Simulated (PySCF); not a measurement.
Someone meant to run HF/STO-3G in PySCF on chlorobenzene (C6H5Cl), singlet, geometry from GFN2-xTB.

PySCF was given this input:
```python
from pyscf import gto, scf

mol = gto.M(
    atom='''
Cl    2.23083293    0.17830076    0.00166627
C     0.50565329    0.04041467
C    -0.27011462    1.18803954    0.01931055
C    -1.64922549    1.07045173    0.01816171
C    -2.24493585   -0.17942795   -0.00167681
C    -1.45823275   -1.31881734   -0.02048276
C    -0.07795243   -1.21585902   -0.01957054
H     0.20129330    2.15822886    0.03470485
H    -2.25874719    1.96145975    0.03286497
H    -3.32098418   -0.26543181   -0.00248054
H    -1.91846938   -2.29532648   -0.03598506
H     0.54159475   -2.09885305   -0.03414996
''',
    basis='sto-3g',
    charge=0,
    spin=0,
    verbose=4,
)

mf = scf.RHF(mol)
mf.kernel()
mf.analyze()
```

Output, abridged:

```
Traceback (most recent call last):
  File "input.py", line 3, in <module>
  File "site-packages/pyscf/gto/mole.py", line 119, in M
  File "site-packages/pyscf/gto/mole.py", line 2558, in build
  File "site-packages/pyscf/gto/mole.py", line 394, in format_atom
  File "site-packages/pyscf/gto/mole.py", line 394, in <listcomp>
  File "site-packages/pyscf/gto/mole.py", line 372, in str2atm
ValueError: Coordinates error in C     0.50565329    0.04041467
```

### Question
Diagnose this run.

### Answer
The z coordinate of atom 2 was lost. The program stops before any SCF cycle: `ValueError: Coordinates error in C     0.50565329    0.04041467`. Mend: give three coordinates.
```diff
     atom='''
-Cl    2.23083293    0.17830076    0.00166627
-C     0.50565329    0.04041467
-C    -0.27011462    1.18803954    0.01931055
-C    -1.64922549    1.07045173    0.01816171
-C    -2.24493585   -0.17942795   -0.00167681
-C    -1.45823275   -1.31881734   -0.02048276
-C    -0.07795243   -1.21585902   -0.01957054
-H     0.20129330    2.15822886    0.03470485
-H    -2.25874719    1.96145975    0.03286497
-H    -3.32098418   -0.26543181   -0.00248054
-H    -1.91846938   -2.29532648   -0.03598506
-H     0.54159475   -2.09885305   -0.03414996
+Cl    2.230833    0.178301    0.001666
+C     0.505653    0.040415    0.000378
+C    -0.270115    1.188040    0.019311
+C    -1.649225    1.070452    0.018162
+C    -2.244936   -0.179428   -0.001677
+C    -1.458233   -1.318817   -0.020483
+C    -0.077952   -1.215859   -0.019571
+H     0.201293    2.158229    0.034705
+H    -2.258747    1.961460    0.032865
+H    -3.320984   -0.265432   -0.002481
+H    -1.918469   -2.295326   -0.035985
+H     0.541595   -2.098853   -0.034150
 ''',
```
The mended run converges to -681.89376 Eh.
